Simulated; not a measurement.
Fl, configuration [Rn] 5f14 6d10 7p2 7d2 (a chosen configuration; the ground configuration is not known).

Calculated with a radial shooting solver on a logarithmic mesh with Libxc functionals: Dirac Kohn-Sham, PBEsol, spin-unpolarised, spherical densities, finite nucleus; open shells are shared between the two j in proportion to 2j + 1; Fermi nuclear charge, rms radius 6.1 fm (estimated from 0.836 A^(1/3) + 0.57 fm).

Energy parts (eV):
total: -1353314.18
kinetic: 1972339.16
electron-nucleus: -3784200.00
Hartree: 478076.62
exchange-correlation: -19529.96

Orbitals (lengths in bohr, moments of r in powers of bohr; r(90%) holds 90 % of the orbital's charge):
orbital      occ.  eigenvalue (eV)  r(90%)      <r^2>  small-component weight
1s1/2           2        -200869.6  0.0182  0.0001323                2.15e-01
2s1/2           2        -41182.70  0.0631   0.001870                5.35e-02
2p1/2           2        -40234.85  0.0529   0.001188                5.44e-02
2p3/2           4        -28228.00  0.0713   0.002335                4.03e-02
3s1/2           2        -11087.83   0.154    0.01243                1.88e-02
3p1/2           2        -10600.74   0.146    0.01078                1.90e-02
3p3/2           4        -7689.269   0.180    0.01675                1.48e-02
3d3/2           4        -6903.037   0.159    0.01223                1.47e-02
3d5/2           6        -6417.283   0.167    0.01373                1.38e-02
4s1/2           2        -3202.555   0.319    0.05588                7.37e-03
4p1/2           2        -2958.888   0.316    0.05392                7.32e-03
4p3/2           4        -2124.591   0.377    0.07784                5.71e-03
4d3/2           4        -1740.782   0.373    0.07361                5.47e-03
4d5/2           6        -1608.778   0.389    0.08033                5.15e-03
4f5/2           6        -1105.653   0.370    0.06833                4.80e-03
4f7/2           8        -1066.585   0.377    0.07125                4.66e-03
5s1/2           2        -853.9108   0.616     0.2147                2.82e-03
5p1/2           2        -743.1133   0.629     0.2214                2.72e-03
5p3/2           4        -500.8632   0.750     0.3156                2.06e-03
5d3/2           4        -338.3050   0.804     0.3532                1.82e-03
5d5/2           6        -304.4545   0.840     0.3858                1.69e-03
5f5/2           6        -111.6471   0.999     0.5151                1.26e-03
5f7/2           8        -104.2693    1.02     0.5399                1.21e-03
6s1/2           2        -171.3354    1.24     0.8743                8.64e-04
6p1/2           2        -130.2349    1.33     0.9866                7.69e-04
6p3/2           4         -77.5239    1.65      1.513                5.12e-04
6d3/2           4         -29.7005    2.14      2.403                3.24e-04
6d5/2           6         -25.1565    2.29      2.737                2.84e-04
7p1/2    0.666667         -14.0788    3.51      6.572                1.18e-04
7p3/2     1.33333          -7.8892    4.66      11.42                6.64e-05
7d3/2         0.8          -1.3109    9.12      41.31                1.64e-05
7d5/2         1.2          -1.1448    9.67      46.81                1.43e-05

The highest occupied level is 7d5/2 at -1.145 eV. The density falls to 0.001 e/bohr^3 at r = 5.67 bohr. Summed over all electrons, <r^2> = 160.5 bohr^2, which gives a Langevin (diamagnetic) susceptibility term of -127 x 10^-6 cm^3/mol. The electron density at the nucleus is 4.189e+07 e/bohr^3.

Time and hardware: the calculation behind this took 0.22 s (wall time) on one thread (processor not recorded).
